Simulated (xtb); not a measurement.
Positional isomers: norbornane formyl. All species are isolated molecules in the gas phase. One relaxed conformer stands for each flexible species; it need not be the lowest. Strings in code marks are SMILES.

Quantity: electronic energy of isomers of C8H12O relative to `O=C[C@]12CC[C@H](CC1)C2` (O–C–C–C torsion 131°), in kJ/mol.

Case: `O=C[C@@H]1C[C@H]2CC[C@@H]1C2` (O–C–C–C torsion 122°). Geometry of `O=C[C@@H]1C[C@H]2CC[C@@H]1C2` (neutral, multiplicity 1, Å):

```xyz
21

O      2.8699    -1.3067    -0.4420
C      2.4312    -0.4906     0.3175
C      1.1758     0.3136     0.1336
C      0.2550     0.2139     1.3745
C     -1.0507    -0.3232     0.7799
C     -1.6900     0.7864    -0.0646
C     -0.7739     0.8588    -1.3043
C      0.2889    -0.2031    -1.0087
C     -0.5333    -1.2764    -0.2964
H      2.9575    -0.2562     1.2678
H      1.4965     1.3462    -0.0390
H      0.6627    -0.4879     2.1048
H      0.1181     1.1748     1.8688
H     -1.7217    -0.7497     1.5241
H     -2.7085     0.5160    -0.3431
H     -1.7313     1.7312     0.4763
H     -1.3211     0.6067    -2.2126
H     -0.3368     1.8475    -1.4414
H      0.8603    -0.5274    -1.8756
H     -1.3249    -1.6878    -0.9192
H      0.0766    -2.0860     0.0998
```

Give the electronic energy of isomers of C8H12O relative to `O=C[C@]12CC[C@H](CC1)C2` (O–C–C–C torsion 131°) at the level GFN2-xTB (xtb).

2.36 kJ/mol.
